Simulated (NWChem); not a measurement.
# C$_{2}$H$_{5}$BClN; SMILES of its parts ClB.CC#N

```xyz
10

B      1.0701     1.0043     0.0072
H      1.7941     1.0559    -0.9710
H      1.6670     1.0989     1.0647
Cl    -0.3871     2.1408    -0.1078
C     -0.5461    -2.8159    -0.0001
C      0.0357    -1.4926    -0.0034
N      0.4906    -0.4372     0.0022
H     -1.6301    -2.7389    -0.1699
H     -0.3678    -3.3023     0.9699
H     -0.1002    -3.4255    -0.7992
```
Atoms are numbered in this order, from 1.

Program: NWChem. Pople sets run with spherical d functions. Coordinates come from a PBE0/def2-SVP optimisation. Core excitations by TDA in a window of 1s orbitals, non-relativistic and unshifted: absolute energies depend strongly on the exact-exchange share.

Predict the results for N K edge, B3LYP/6-311G**. Quantities: first 1s excitation (eV); dipole oscillator strength of the first; first state with f > 0.002 (eV); dipole oscillator strength of that state.


```json
{
  "first 1s excitation (eV)": "388.2",
  "dipole_oscillator_strength_of_the_first": "0.0409",
  "first state with f > 0.002 (eV)": "388.2",
  "dipole_oscillator_strength_of_that_state": "0.0409"
}
```
